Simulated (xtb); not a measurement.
xtb input (GFN2-xTB):

```bash
xtb mol.xyz --gfn 2 --ohess tight --chrg -1 --uhf 1
```
mol.xyz:
```
2

Rb    -0.82216150    -0.72029986    -0.78588523
Cl     0.82491595     0.75729504     0.77903525
```

Output:

```
-----------------------------------------------------------
     |                   =====================                   |
     |                           x T B                           |
     |                   =====================                   |
     |                         S. Grimme                         |
     |          Mulliken Center for Theoretical Chemistry        |
     |                    University of Bonn                     |
      -----------------------------------------------------------

   xtb is free software: you can redistribute it and/or modify it under
   the terms of the GNU Lesser General Public License as published by
   the Free Software Foundation, either version 3 of the License, or
   (at your option) any later version.

   xtb is distributed in the hope that it will be useful,
   but WITHOUT ANY WARRANTY; without even the implied warranty of
   MERCHANTABILITY or FITNESS FOR A PARTICULAR PURPOSE.  See the
   GNU Lesser General Public License for more details.

   Cite this work as:
   * C. Bannwarth, E. Caldeweyher, S. Ehlert, A. Hansen, P. Pracht,
     J. Seibert, S. Spicher, S. Grimme, WIREs Comput. Mol. Sci., 2020, 11,
     e01493. DOI: 10.1002/wcms.1493

   for GFN2-xTB:
   * C. Bannwarth, S. Ehlert and S. Grimme., J. Chem. Theory Comput., 2019,
     15, 1652-1671. DOI: 10.1021/acs.jctc.8b01176
   for GFN1-xTB:
   * S. Grimme, C. Bannwarth, P. Shushkov, J. Chem. Theory Comput., 2017,
     13, 1989-2009. DOI: 10.1021/acs.jctc.7b00118
   for GFN0-xTB:
   * P. Pracht, E. Caldeweyher, S. Ehlert, S. Grimme, ChemRxiv, 2019, preprint.
     DOI: 10.26434/chemrxiv.8326202.v1
   for GFN-FF:
   * S. Spicher and S. Grimme, Angew. Chem. Int. Ed., 2020, 59, 15665-15673.
     DOI: 10.1002/anie.202004239

   for ALPB and GBSA implicit solvation:
   * S. Ehlert, M. Stahn, S. Spicher, S. Grimme, J. Chem. Theory Comput.,
     2021, 17, 4250-4261. DOI: 10.1021/acs.jctc.1c00471

   for ddCOSMO and CPCM-X implicit solvation:
   * M. Stahn, S. Ehlert, S. Grimme, J. Phys. Chem. A,
     2023, XX, XXXX-XXXX. DOI: 10.1021/acs.jpca.3c04382

   for DFT-D4:
   * E. Caldeweyher, C. Bannwarth and S. Grimme, J. Chem. Phys., 2017,
     147, 034112. DOI: 10.1063/1.4993215
   * E. Caldeweyher, S. Ehlert, A. Hansen, H. Neugebauer, S. Spicher,
     C. Bannwarth and S. Grimme, J. Chem. Phys., 2019, 150, 154122.
     DOI: 10.1063/1.5090222
   * E. Caldeweyher, J.-M. Mewes, S. Ehlert and S. Grimme, Phys. Chem. Chem. Phys.
     2020, 22, 8499-8512. DOI: 10.1039/D0CP00502A

   for sTDA-xTB:
   * S. Grimme and C. Bannwarth, J. Chem. Phys., 2016, 145, 054103.
     DOI: 10.1063/1.4959605

   in the mass-spec context:
   * V. Asgeirsson, C. Bauer and S. Grimme, Chem. Sci., 2017, 8, 4879.
[...]

Wiberg/Mayer (AO) data.
largest (>0.10) Wiberg bond orders for each atom

 ---------------------------------------------------------------------------
     #   Z sym  total        # sym  WBO       # sym  WBO       # sym  WBO
 ---------------------------------------------------------------------------
     1  37 Rb   0.102 --     2 Cl   0.102
     2  17 Cl   0.102 --     1 Rb   0.102
 ---------------------------------------------------------------------------

molecular dipole:
                 x           y           z       tot (Debye)
 q only:       -2.026      -1.850      -1.916
   full:       -1.011      -0.940      -0.952       4.263
molecular quadrupole (traceless):
                xx          xy          yy          xz          yz          zz
 q only:       -0.704      -6.968       0.611      -7.247      -6.595       0.093
  q+dip:       -1.314     -12.340       1.270     -13.003     -11.712       0.044
   full:       -1.434     -13.444       1.390     -14.173     -12.761       0.044

           -------------------------------------------------
          |                Geometry Summary                 |
Molecule has the following symmetry elements: (Cinf) (sigma)
It seems to be the Cinfv point group
           -------------------------------------------------

      molecular mass/u    :      120.9206012
   center of mass at/Å    :       -0.4926127      -0.4246561      -0.4727684
  moments of inertia/u·Å² :        0.1788349E-13   0.3870965E+03   0.3870965E+03
rotational constants/cm⁻¹ :        0.9426364E+15   0.4354891E-01   0.4354891E-01

           -------------------------------------------------
          |               Frequency Printout                |
           -------------------------------------------------
 vibrational frequencies (cm⁻¹)
eigval :        0.00     0.00     0.00     0.00     0.00    68.18
 reduced masses (amu)
   1: 50.12   2: 50.12   3: 70.80   4: 70.80   5: 70.80   6: 50.12
 IR intensities (km·mol⁻¹)
   1:  7.20   2:  7.20   3:  8.06   4:  8.06   5:  8.06   6: 36.30
 Raman intensities (Ä⁴*amu⁻¹)
   1:  0.00   2:  0.00   3:  0.00   4:  0.00   5:  0.00   6:  0.00
 output can be read by thermo (or use thermo option).
 writing <g98.out> molden fake output.
 recommended (thermochemical) frequency scaling factor: 1.0
           -------------------------------------------------
          |             Thermodynamic Functions             |
           -------------------------------------------------

cin symmetry found (for desy threshold:  0.10E+00) used in thermo

          ...................................................
          :                      SETUP                      :
          :.................................................:
          :  # frequencies                           1      :
          :  # imaginary freq.                       0      :
          :  linear?                              true      :
          :  only rotor calc.                    false      :
          :  symmetry                              cin      :
          :  rotational number                       1      :
          :  scaling factor                  1.0000000      :
          :  rotor cutoff                   50.0000000 cm⁻¹ :
          :  imag. cutoff                  -20.0000000 cm⁻¹ :
          :.................................................:

    mode    ω/cm⁻¹     T·S(HO)/kcal·mol⁻¹    T·S(FR)/kcal·mol⁻¹   T·S(vib)
   ------------------------------------------------------------------------
       1     68.18    -1.25378 ( 77.57%)    -0.96439 ( 22.43%)    -1.18886
   ------------------------------------------------------------------------

   temp. (K)  partition function   enthalpy   heat capacity  entropy
                                   cal/mol     cal/K/mol   cal/K/mol   J/K/mol
 298.15  VIB   3.57                  500.366      1.751      3.988
         ROT  0.476E+04              592.502      1.987     18.815
         INT  0.170E+05             1092.867      3.738     22.802
         TR   0.129E+28             1481.254      4.968     40.266
         TOT                        2574.1212     8.7059    63.0683   263.8777

       T/K    H(0)-H(T)+PV         H(T)/Eh          T*S/Eh         G(T)/Eh
   ------------------------------------------------------------------------
    298.15    0.410212E-02    0.425745E-02    0.299658E-01   -0.257083E-01
   ------------------------------------------------------------------------

         :::::::::::::::::::::::::::::::::::::::::::::::::::::
         ::                  THERMODYNAMIC                  ::
         :::::::::::::::::::::::::::::::::::::::::::::::::::::
         :: total free energy          -4.986153767668 Eh   ::
         ::.................................................::
         :: total energy               -4.960445445119 Eh   ::
         :: zero point energy           0.000155325731 Eh   ::
         :: G(RRHO) w/o ZPVE           -0.025863648279 Eh   ::
         :: G(RRHO) contrib.           -0.025708322548 Eh   ::
         :::::::::::::::::::::::::::::::::::::::::::::::::::::

optimized geometry written to: xtbopt.xyz

           -------------------------------------------------
          | TOTAL ENERGY               -4.960445445119 Eh   |
          | TOTAL ENTHALPY             -4.956187996183 Eh   |
Note: The following floating-point exceptions are signalling: IEEE_UNDERFLOW_FLAG IEEE_DENORMAL
normal termination of xtb
          | TOTAL FREE ENERGY          -4.986153767668 Eh   |
          | GRADIENT NORM               0.000000529943 Eh/α |
          | HOMO-LUMO GAP               2.779392109816 eV   |
           -------------------------------------------------

------------------------------------------------------------------------
------------------------------------------------------------------------
 total:
 SCF:
 ANC optimizer:
 analytical hessian:
```
